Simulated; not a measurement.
One start relaxed at several levels (unnamed code in def2-TZVP; correlated levels with the program's default frozen cores; r2SCANh unrestricted, CAM-B3LYP unrestricted, MP2 restricted, CCSD(T) restricted): aminoborane, multiplicity 1.

```xyz
6

B     -0.6822     0.0391    -0.0146
N      0.6649    -0.0190    -0.0263
H     -1.3273    -1.0087    -0.0284
H     -1.1813     1.0902     0.0309
H      1.2885     0.7711     0.0313
H      1.2375    -0.8726     0.0071
```
Charge 0, spin multiplicity 1.

MP2 started from a stationary point reached with r2SCANh/def2-TZVP; CCSD(T) started from a stationary point reached with r2SCANh/def2-TZVP. Bonds are judged by distance (1.2 times the sum of covalent radii, 1.32 for bridging hydrogen, 1.5 where pieces are held stiffly; atoms across a flat four-ring of two O, N, S or halogen bridges, and doubly bridged s-block atoms, are not joined).

```
level      first stationary point  lowering from it (kcal/mol)  final structure  point group  B–N bonds (Å)  B–H bonds (Å)  N–H bonds (Å)  lowest mode (cm⁻¹)  rough cost (core-s, shared machine)
---------  ----------------------  ---------------------------  ---------------  -----------  -------------  -------------  -------------  ------------------  -----------------------------------
r2SCANh                   minimum                          0.0       same bonds          C2v          1.385          1.195          1.005                 624                                   90
CAM-B3LYP                 minimum                          0.0       same bonds          C2v          1.383          1.192          1.006                 645                                   80
MP2                       minimum                          0.0       same bonds          C2v          1.392          1.193          1.007                 621        70 (from a pre-relaxed start)
CCSD(T)                   minimum                          0.0       same bonds          C2v            ___            ___            ___                 ___       600 (from a pre-relaxed start)
```

**Question.** Estimate the withheld CCSD(T) entries.

**Answer.** 
- CCSD(T), B–N bonds (Å): 1.394
- CCSD(T), B–H bonds (Å): 1.196
- CCSD(T), N–H bonds (Å): 1.008
- CCSD(T), lowest mode (cm⁻¹): 613

No other multiplicity that converged ends lower.
r2SCANh, CAM-B3LYP: At the end point <S²> = 0.00.
